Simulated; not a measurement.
Task: Species: U+. Configuration: [Rn] 5f3 7s2 (the NIST ground configuration). All-electron calculation, Dirac Kohn-Sham, PBEsol, spin-unpolarised, spherical densities, finite nucleus; open shells fill j = l - 1/2 first; Fermi nuclear charge, rms radius 5.8571 fm. Program: a radial shooting solver on a logarithmic mesh with Libxc functionals. Some entries of the table are withheld. Estimate them.

| orbital | occ. | eigenvalue (hartree) | <1/r> (bohr^-1) |
|---|---|---|---|
| 1s1/2 | 2 | -4248.795 | 122.4 |
| 2s1/2 | 2 | -793.8116 | 30.95 |
| 2p1/2 | 2 | -766.3597 | 30.94 |
| 2p3/2 | 4 | -625.8046 | 22.79 |
| 3s1/2 | 2 | -200.5683 | 11.27 |
| 3p1/2 | 2 | -187.8871 | 11.18 |
| 3p3/2 | 4 | -155.5076 | 9.028 |
| 3d3/2 | 4 | (1) | (2) |
| 3d5/2 | 6 | (3) | (4) |
| 4s1/2 | 2 | -51.27109 | 4.830 |
| 4p1/2 | 2 | -45.52190 | 4.724 |
| 4p3/2 | 4 | -37.07741 | 3.981 |
| 4d3/2 | 4 | -27.82868 | 3.802 |
| 4d5/2 | 6 | -26.27474 | 3.649 |
| 4f5/2 | 6 | -14.11816 | 3.382 |
| 4f7/2 | 8 | -13.71336 | 3.325 |
| 5s1/2 | 2 | -11.58589 | 2.143 |
| 5p1/2 | 2 | -9.34773 | 2.032 |
| 5p3/2 | 4 | -7.34794 | 1.757 |
| 5d3/2 | 4 | -4.05560 | 1.533 |
| 5d5/2 | 6 | -3.75936 | 1.476 |
| 6s1/2 | 2 | -2.01528 | 0.9037 |
| 6p1/2 | 2 | -1.36716 | 0.8007 |
| 6p3/2 | 4 | -1.03749 | 0.6869 |
| 5f5/2 | 3 | (5) | 0.9280 |
| 5f7/2 | 0 | (6) | 0.9022 |
| 7s1/2 | 2 | -0.36499 | 0.3412 |
| 6d3/2 | 0 | (7) | 0.4537 |
| 6d5/2 | 0 | (8) | 0.4320 |
| 7p1/2 | 0 | -0.23969 | (9) |
| 7p3/2 | 0 | -0.20116 | (10) |

Result: 
(1) 3d3/2 eigenvalue (hartree): -135.0848
(2) 3d3/2 <1/r> (bohr^-1): 8.933
(3) 3d5/2 eigenvalue (hartree): -128.5104
(4) 3d5/2 <1/r> (bohr^-1): 8.497
(5) 5f5/2 eigenvalue (hartree): -0.39979
(6) 5f7/2 eigenvalue (hartree): -0.36886
(7) 6d3/2 eigenvalue (hartree): -0.33423
(8) 6d5/2 eigenvalue (hartree): -0.31126
(9) 7p1/2 <1/r> (bohr^-1): 0.2809
(10) 7p3/2 <1/r> (bohr^-1): 0.2493

Time and hardware: the run behind this took 0.26 s of wall time on one thread of Intel Xeon Platinum 8488C. The host was shared with other jobs, which can slow a run.
